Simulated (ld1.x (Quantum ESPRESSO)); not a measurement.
# Logarithmic derivatives: Cm (Z = 96), TM

ld1.x (Quantum ESPRESSO) 7.5 input, shortened:

```
&input
   title='Cm', zed=96., rel=0, dft='REVPBE', iswitch=3,
   config='[Rn] 5f7 6d1 7s0 7p0'
 /
 &inputp
   pseudotype=2, tm=.true., lloc=-2, rcloc=1.30,
   nlcc=.false.
 /
4
6S  1  0   2.00   0.00  1.65  1.65  0.0
6P  2  1   6.00   0.00  1.90  1.90  0.0
6D  3  2   1.00   0.00  2.65  2.65  0.0
5F  4  3   7.00   0.00  1.45  1.45  0.0
 &test
   configts(1)='5f7 6s2 6p6 6d1 7s0 7p0'
 /
```

The phase is arctan(r·u′/u) with u = r·R(r), unwrapped; energies in Ry, scanned from -6 to 5 Ry. A pole is an energy at which the radial function vanishes at the test radius. The pseudo phase is shifted by a multiple of π to meet the all-electron one at the reference energy, and phase errors are pseudo minus all-electron; the curves can meet again beyond the range given. Levels narrower than the energy grid can be missing from the lists of poles.

```tsv
channel	radius (bohr)	reference energy (Ry)	poles, all-electron	poles, pseudo	unbroken range about the reference energy with phases within 0.05 rad	phase error 1 Ry above the reference energy (rad)
s	2.91	-3.82	-3.68, 2.76	-3.68, 2.71	the whole range	+0.001
p	2.91	-2.69	-2.41, 3.91	-2.41, 1.09, 4.91	below -0.6	-0.004
d	2.91	-1.12	-0.23	-0.24, 3.82	below 1.1	-0.005
f	2.91	-2.01	-1.97, 2.80	-1.97, 2.86	the whole range	+0.001
```

Note: ghost state, extra bound levels that the all-electron valence spectrum of the same l lacks: s at -86.9 eV. A true bound ghost makes a file unfit for plane-wave use.

Phases in the s channel:

| E (Ry) | all-electron | pseudo |
| --- | --- | --- |
| -6.00 | 1.391 | 1.391 |
| -5.48 | 1.373 | 1.373 |
| -4.96 | 1.343 | 1.344 |
| -4.44 | 1.273 | 1.274 |
| -3.92 | -0.560 | -0.559 |
| -3.40 | -1.690 | -1.690 |
| -2.88 | -1.770 | -1.769 |
| -2.36 | -1.829 | -1.828 |
| -1.84 | -1.905 | -1.903 |
| -1.32 | -2.036 | -2.033 |
| -0.80 | -2.345 | -2.338 |
| -0.28 | -3.259 | -3.245 |
| 0.24 | -4.141 | -4.138 |
| 0.76 | -4.437 | -4.437 |
| 1.28 | -4.562 | -4.564 |
| 1.80 | -4.633 | -4.636 |
| 2.32 | -4.681 | -4.684 |
| 2.84 | -4.717 | -4.721 |
| 3.36 | -4.749 | -4.755 |
| 3.88 | -4.780 | -4.788 |
| 4.40 | -4.813 | -4.827 |
| 4.92 | -4.854 | -4.878 |

Time and hardware: the run behind this needed 3.2 s on one thread (processor not recorded).
